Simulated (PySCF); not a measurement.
**Level dependence for 1-Bromoadamantane (Br[C@]12C[C@H]3C[C@H](C[C@H](C3)C1)C2, C$_{10}$H$_{15}$Br)**

Cartesian coordinates in Å; atom numbers follow the order of the lines, from 1:
```xyz
26

Br    2.0201    1.3557   -2.4653
C     0.8536    0.5736   -1.0414
C     1.6828   -0.4029   -0.2253
C     0.7880   -1.0008    0.8644
C     0.2649    0.1193    1.7630
C    -0.5477    1.1048    0.9241
C    -1.7249    0.3779    0.2744
C    -1.1978   -0.7420   -0.6227
C    -0.3870   -1.7309    0.2145
C    -0.3048   -0.1429   -1.7132
C     0.3458    1.7050   -0.1650
H     2.0734   -1.1952   -0.8686
H     2.5326    0.1124    0.2287
H     1.3749   -1.7069    1.4613
H    -0.3612   -0.3001    2.5534
H     1.1015    0.6369    2.2378
H    -0.9217    1.9112    1.5636
H    -2.3167    1.0809   -0.3165
H    -2.3749   -0.0397    1.0463
H    -2.0379   -1.2620   -1.0958
H    -1.0227   -2.1726    0.9846
H    -0.0182   -2.5414   -0.4183
H    -0.8785    0.5577   -2.3250
H     0.0704   -0.9328   -2.3686
H    -0.2212    2.4210   -0.7649
H     1.1862    2.2366    0.2877
```

Two-component X2C with spin–orbit coupling, PySCF, GFN2-xTB geometry. At PBE/pcSseg-1 (x2c-TZVPall-2c with free s on Br), spin–orbit X2C: σ(Br, atom 1), ppm = 2040; σ(C2), ppm = 111.1; Vzz(Br, atom 1), au = 7.137.

Question: How do these values move with B3LYP; BHandHLYP; KT2; PBE0?

Answer: 
```csv
level,"σ(Br, atom 1), ppm","σ(C2), ppm","Vzz(Br, atom 1), au",basis functions
B3LYP,2109,111.2,7.238,310
BHandHLYP,2252,120.1,7.211,310
KT2,2088,115.6,6.794,310
PBE0,2170,119.2,7.173,310
```

σ(Br, atom 1), ppm: from 2040 (PBE) to 2252 (BHandHLYP). σ(C2), ppm: from 111.1 (PBE) to 120.1 (BHandHLYP). Vzz(Br, atom 1), au: from 6.794 (KT2) to 7.238 (B3LYP).

Timing: 5 timed runs behind this (inputs of 26 atoms) took 2.5 to 9.2 min of wall time each (median 8.4 min), on one thread of AMD EPYC 7B13 or Arm Neoverse V2. The hosts were shared with other jobs.
